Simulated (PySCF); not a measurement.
# Electron correlation in Ru²⁺ (ruthenium, charge +2)

[Kr] 4d5 5p1, high-spin 7P determinant (an excited configuration). Computed with PySCF 2.14 in x2c-TZVPPall, with the spin-free X2C one-electron Hamiltonian (Gaussian nucleus). Frozen: [Ar] 3d10; 14 electrons correlated.

| level | correlation energy (mhartree) |
| --- | --- |
| CCSD | -370.92 |
| (T) | -8.08 |
| CCSD(T) | -379.00 |

Diagnostics: T1 = 0.0058, D1 = 0.0279, largest double amplitude 0.028.

Cost of the coupled-cluster step: about 40 core-seconds, for 14 correlated electrons.

Iterations:

```
CC2 = 0
CCSD nocc = (np.int64(10), np.int64(4)), nmo = (65, 65)
frozen orbitals [[0, 1, 2, 3, 4, 5, 6, 7, 8, 9, 10, 11, 12, 13], [0, 1, 2, 3, 4, 5, 6, 7, 8, 9, 10, 11, 12, 13]]
max_cycle = 100
direct = 0
conv_tol = 1e-08
conv_tol_normt = 1e-06
diis_space = 8
diis_start_cycle = 0
Init t2, MP2 energy = -0.364864867947027
Init E_corr(UCCSD) = -0.364864867962852
cycle = 1  E_corr(UCCSD) = -0.367068337250008  dE = -0.00220346929  norm(t1,t2) = 0.0312112
cycle = 2  E_corr(UCCSD) = -0.37046135766048  dE = -0.00339302041  norm(t1,t2) = 0.00722648
cycle = 3  E_corr(UCCSD) = -0.370916797763447  dE = -0.000455440103  norm(t1,t2) = 0.00303005
cycle = 4  E_corr(UCCSD) = -0.370955965111755  dE = -3.91673483e-05  norm(t1,t2) = 0.000725642
cycle = 5  E_corr(UCCSD) = -0.370928120882042  dE = 2.78442297e-05  norm(t1,t2) = 0.000446579
cycle = 6  E_corr(UCCSD) = -0.370910737402833  dE = 1.73834792e-05  norm(t1,t2) = 0.0046449
cycle = 7  E_corr(UCCSD) = -0.370921873633808  dE = -1.1136231e-05  norm(t1,t2) = 0.000106231
cycle = 8  E_corr(UCCSD) = -0.370924320691823  dE = -2.44705802e-06  norm(t1,t2) = 1.3749e-05
cycle = 9  E_corr(UCCSD) = -0.370923844049183  dE = 4.7664264e-07  norm(t1,t2) = 4.82574e-06
cycle = 10  E_corr(UCCSD) = -0.370923854999811  dE = -1.09506284e-08  norm(t1,t2) = 1.92446e-06
cycle = 11  E_corr(UCCSD) = -0.370923887405134  dE = -3.24053231e-08  norm(t1,t2) = 4.1163e-07
cycle = 12  E_corr(UCCSD) = -0.370923891072347  dE = -3.66721292e-09  norm(t1,t2) = 4.51236e-08
UCCSD converged
E(UCCSD) = -4527.268021447618  E_corr = -0.3709238910723472
UCCSD(T) correction = -0.00807816837173407
```

This basis was not built for core-valence correlation, so the inner-shell part is incomplete.
